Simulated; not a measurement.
**Worked example: the barrier**

An elementary step of CH₁₃FSi₄, closed shell (CH₁₂Si₄ ([CH3][Si]([SiH3])([SiH3])[SiH3]) + HF → CH₉FSi₃ ([CH3][Si]([F])([SiH3])[SiH3]) + SiH₄; bonds formed: Si1–F7, Si2–H6; bonds broken: Si1–Si2, H6–F7). “Start” is the structure reached by relaxing down from the saddle towards the reactants; PBE0-D4/def2-TZVP structures. The saddle:

Si1  (-0.155, -0.419, 0.056)
Si2  (2.272, 0.501, -0.282)
Si3  (-0.677, 1.783, -0.704)
Si4  (-1.329, -0.372, 2.082)
C5  (-0.708, -1.540, -1.335)
H6  (1.533, -0.918, 0.469)
F7  (0.929, -1.899, 0.891)
H8  (2.210, 0.567, -1.763)
H9  (2.085, 1.841, 0.327)
H10  (3.616, -0.017, 0.114)
H11  (-2.113, 1.696, -1.108)
H12  (0.092, 2.316, -1.863)
H13  (-0.575, 2.760, 0.414)
H14  (-2.533, 0.494, 1.947)
H15  (-1.748, -1.733, 2.506)
H16  (-0.444, 0.219, 3.120)
H17  (-1.662, -1.188, -1.735)
H18  (0.022, -1.523, -2.149)
H19  (-0.813, -2.567, -0.987)
(Å)

Basis: def2-TZVPP and def2-QZVPP; cores frozen in the correlated methods.

Energies in eV:

| quantity | saddle | start |
| --- | --- | --- |
| Hartree–Fock, triple zeta (X = 3) | -35391.31445 | -35393.99216 |
| Hartree–Fock, quadruple zeta (X = 4) | -35392.46339 | -35395.13060 |
| MP2 correlation, X = 3 | -27.15724 | -26.37108 |
| MP2 correlation, X = 4 | -29.20469 | -28.39288 |
| CCSD(T) correlation, X = 3 | -30.76246 | -30.03435 |

Work out the barrier at the basis limit: extrapolate Hartree–Fock as E(X) = E∞ + A exp(−7.88 √X) and the MP2 correlation as E(X) = E∞ + B X^−2.97 (the exponents that Neese and Valeev fitted for def2-TZVPP and QZVPP), then add CCSD(T) − MP2 in triple zeta.

Each step is linear, so take the differences first (saddle − start): Hartree–Fock 2.67771 (X = 3) and 2.66721 (X = 4); MP2 correlation -0.78616 and -0.81181; CCSD(T) correlation -0.72811.
Two points give E∞ = E(4) + w [E(4) − E(3)], with w = 1/(exp(7.88 (2 − √3)) − 1) = 0.1377 for Hartree–Fock and w = 1/((4/3)^2.97 − 1) = 0.7407 for the correlation.
Hartree–Fock: 2.66721 + 0.1377 × (-0.01050) = 2.6658 eV.
MP2 correlation: -0.81181 + 0.7407 × (-0.02565) = -0.8308 eV.
CCSD(T) − MP2: -0.72811 − (-0.78616) = 0.0580 eV.
Sum: 2.6658 + (-0.8308) + 0.0580 = 1.8930 eV, or 43.65 kcal/mol. Plain CCSD(T) in triple zeta gives 1.9496 eV, so the larger basis shifts the result by -0.0566 eV.

The T1 diagnostic stays at or below 0.015.

Labels in which every atom is bracketed show which atoms are joined, not bond orders.

For scale, one of the runs: CCSD(T)/def2-TZVPP, 412 basis functions, launched by `dft run in.yaml --threads 4 --pin off --events-out ev --progress --plain --max-ram 66560MiB --backend cuda --devices 0, --max-vram 37GiB`. The run took 21 s on 4 CPU threads of an AMD EPYC 7R13 and a share of one NVIDIA H100 (shared host), with 1 GiB of host memory at its peak.
